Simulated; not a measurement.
Q: Charge is removed step by step from the 6d up level of Hs3+, starting from [Rn] 5f14 6d(up 4, down 0) 7s1. Level of theory: scalar-relativistic Kohn-Sham, PBE, spin-polarised, spherical densities, point nucleus; open shells are filled with parallel spins first (spin-orbit coupling, left out, can overturn this in heavy ions) (a radial shooting solver on a logarithmic mesh with Libxc functionals). At the starting occupation the eigenvalue is -35.342 eV. Estimate the energy to remove one whole electron from this level, the eigenvalue at the end, and how far E(n) bends from a straight line.

A: Delta-SCF 41.138 eV; final eigenvalue -47.085 eV; the deviation from the straight line is -1.467 eV at 0.5 electron removed, the largest on the grid computed. Slater's transition state (half an electron removed) gives 41.129 eV. Integrating minus the eigenvalue over the occupation (Janak's theorem) gives 41.157 eV. In this scalar-relativistic scheme the density is built from large components alone, so the theorem holds only approximately. The mean slope of the eigenvalue, de/dn, is 11.7 eV per electron.

Cost: 5 timed runs behind this needed 0.46 to 0.48 s of wall time each (median 0.47 s), on one thread (processor not recorded).
